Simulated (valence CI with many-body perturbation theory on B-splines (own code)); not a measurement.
Ladder of approximations for Ac⁸¹⁺

Computed by relativistic CI+MBPT: six valence electrons over a frozen Dirac-Fock core [He], radial functions for each j: 9 s, 9 p, 8 d, 6 f, 3 g, 1 h, with the one-electron correlation potential Σ1, the two-electron term Σ2, the three-electron term Σ3, Breit, model QED; selected CI, second order for the rest, scaled by the run's own slope (own B-spline code, finite nucleus).

No measured spectrum was set against this ion. As an estimate, large intervals hold to a few tenths of a per cent, small ones and those within an open d or f shell to about a per cent. Among the levels kept, up to 1900 cm⁻¹ of a level comes from second order outside the variational space, and about a tenth of that is noise between levels of different J, which matters for small intervals.

Each rung adds one term. CI alone is the Dirac-Coulomb CI over the frozen core; QED comes last and gives the full result, which names the levels. Energies are above (2s^2 2p1/2^2 2p3/2^2) J=2 on the same rung, in × 10³ cm⁻¹.

Levels are named by their leading jj configuration (3d3/2^4 stands for four electrons in 3d with j = 3/2), which in mixed levels can hold well under half, so a name can repeat and another be missing. Letters in brackets count levels of one name in rising energy.

```tsv
Level	CI alone	+ Σ1	+ Σ2	+ Σ3	+ Breit	Full
(2s^2 2p1/2^2 2p3/2^2) J=0	527.12	527.13	530.03	529.62	653.78	653.49
(2s^2 2p1/2 2p3/2^3) J=1	27290	27293	27295	27294	27022	27042
(2s^2 2p1/2 2p3/2^3) J=2	27547	27550	27552	27550	27164	27184
(2s 2p1/2^2 2p3/2^3) J=2	31824	31823	31820	31817	31738	31477
(2s 2p1/2^2 2p3/2^3) J=1	32672	32671	32666	32662	32633	32371
(2s^2 2p3/2^4) J=0	55105	55111	55116	55113	54547	54584
(2s 2p1/2 2p3/2^4) J=0	59248	59251	59251	59248	58912	58670
(2s 2p1/2 2p3/2^4) J=1	59671	59673	59671	59667	59256	59013
(2p1/2^2 2p3/2^4) J=0	64840	64839	64833	64826	64748	64226
(2s^2 2p1/2^2 2p3/2 3s) J=2	100725	100727	100729	100727	100593	100633
(2s^2 2p1/2^2 2p3/2 3s) J=1	100812	100814	100816	100814	100687	100728
(2s^2 2p1/2^2 2p3/2 3p1/2) J=1	102047	102048	102049	102047	102017	101976
(2s^2 2p1/2^2 2p3/2 3p1/2) J=2	102084	102085	102085	102083	102020	101979
(2s^2 2p1/2^2 2p3/2 3p3/2) J=3	109952	109954	109955	109953	109787	109753
(2s^2 2p1/2^2 2p3/2 3p3/2) J=1	109950	109952	109953	109951	109797	109763
(2s^2 2p1/2^2 2p3/2 3p3/2) J=2	110244	110246	110247	110245	110098	110064
(2s^2 2p1/2^2 2p3/2 3p3/2) J=0	110475	110476	110480	110477	110378	110344
(2s^2 2p1/2^2 2p3/2 3d3/2) J=2	111170	111173	111175	111172	111026	110979
(2s^2 2p1/2^2 2p3/2 3d3/2) J=3	111279	111281	111283	111281	111101	111054
(2s^2 2p1/2^2 2p3/2 3d3/2) J=1	111288	111291	111292	111290	111147	111099
(2s^2 2p1/2^2 2p3/2 3d3/2) J=0	111287	111289	111293	111291	111209	111161
(2s^2 2p1/2^2 2p3/2 3d5/2) J=4	113056	113058	113062	113060	112849	112805
(2s^2 2p1/2^2 2p3/2 3d5/2) J=2	113162	113164	113167	113165	112970	112926
(2s^2 2p1/2^2 2p3/2 3d5/2) J=3	113333	113336	113338	113336	113117	113074
(2s^2 2p1/2^2 2p3/2 3d5/2) J=1	113434	113436	113438	113436	113263	113219
(2s^2 2p1/2 2p3/2^2 3s) J=2 [a]	127966	127971	127973	127971	127500	127560
(2s^2 2p1/2 2p3/2^2 3s) J=1 [a]	128093	128099	128101	128098	127626	127687
(2s^2 2p1/2 2p3/2^2 3s) J=3	128307	128312	128316	128313	127687	127747
(2s^2 2p1/2 2p3/2^2 3s) J=2 [b]	128385	128390	128393	128389	127785	127846
(2s^2 2p1/2 2p3/2^2 3s) J=0	128705	128710	128715	128711	128297	128356
(2s^2 2p1/2 2p3/2^2 3s) J=1 [b]	128754	128759	128762	128759	128323	128383
```

**Question.** How does the ionisation energy move along the ladder, and which term matters most?

**Answer.** CI alone 24375, + Σ1 24375, + Σ2 24376, + Σ3 24375, + Breit 24348, + QED 24342 eV. The largest step is Breit, -27 eV. NIST lists 24340 ± 160 eV (theoretical).

Cost: the calculation behind this took 4 min on one thread of Intel Xeon at 2.3 GHz. The host was shared with other jobs.
